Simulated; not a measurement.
Th III, configuration [Rn] 5f1 6d1.

Method: non-relativistic Kohn-Sham, PBE, spin-unpolarised, spherical densities, point nucleus; relativity is left out, which matters for an element this heavy; computed with a radial shooting solver on a logarithmic mesh with Libxc functionals.

Energy parts (hartree):
total: -24363.1741
kinetic: 24358.1624
electron-nucleus: -57763.6136
Hartree: 9461.8582
exchange-correlation: -419.5811

Orbitals (lengths in bohr, moments of r in powers of bohr; <r^-3> diverges for s and p1/2):
[
 {"orbital": "1s", "occ.": "2", "eigenvalue (hartree)": "-3526.846", "<r^-3>": "-"},
 {"orbital": "2s", "occ.": "2", "eigenvalue (hartree)": "-608.8739", "<r^-3>": "-"},
 {"orbital": "2p", "occ.": "6", "eigenvalue (hartree)": "-588.5853", "<r^-3>": "26260"},
 {"orbital": "3s", "occ.": "2", "eigenvalue (hartree)": "-152.3665", "<r^-3>": "-"},
 {"orbital": "3p", "occ.": "6", "eigenvalue (hartree)": "-142.5001", "<r^-3>": "5911"},
 {"orbital": "3d", "occ.": "10", "eigenvalue (hartree)": "-124.0728", "<r^-3>": "1072"},
 {"orbital": "4s", "occ.": "2", "eigenvalue (hartree)": "-38.09295", "<r^-3>": "-"},
 {"orbital": "4p", "occ.": "6", "eigenvalue (hartree)": "-33.58360", "<r^-3>": "1504"},
 {"orbital": "4d", "occ.": "10", "eigenvalue (hartree)": "-25.19244", "<r^-3>": "249.1"},
 {"orbital": "4f", "occ.": "14", "eigenvalue (hartree)": "-13.61436", "<r^-3>": "62.78"},
 {"orbital": "5s", "occ.": "2", "eigenvalue (hartree)": "-8.53702", "<r^-3>": "-"},
 {"orbital": "5p", "occ.": "6", "eigenvalue (hartree)": "-6.83129", "<r^-3>": "345.3"},
 {"orbital": "5d", "occ.": "10", "eigenvalue (hartree)": "-3.87853", "<r^-3>": "46.72"},
 {"orbital": "6s", "occ.": "2", "eigenvalue (hartree)": "-1.66886", "<r^-3>": "-"},
 {"orbital": "6p", "occ.": "6", "eigenvalue (hartree)": "-1.19772", "<r^-3>": "55.95"},
 {"orbital": "5f", "occ.": "1", "eigenvalue (hartree)": "-0.68825", "<r^-3>": "5.266"},
 {"orbital": "6d", "occ.": "1", "eigenvalue (hartree)": "-0.53719", "<r^-3>": "4.533"}
]

The highest occupied level is 6d at -14.618 eV. The electron density at the nucleus is 5.258e+05 e/bohr^3. For comparison, the ionisation energy in NIST's Atomic Spectra Database is 18.32 eV (semi-empirical). In exact Kohn-Sham theory the highest level is minus the ionisation energy, but local and semilocal functionals leave it too shallow, through self-interaction and a potential that decays too fast; potentials with the right tail come closer. The density falls to 0.001 e/bohr^3 at r = 4.11 bohr.

Beside tabulated values, note that spin-unpolarised runs miss the spin-polarisation part of the exchange energy of open shells.

The calculation behind this took 0.14 s of wall time on one thread (processor not recorded).
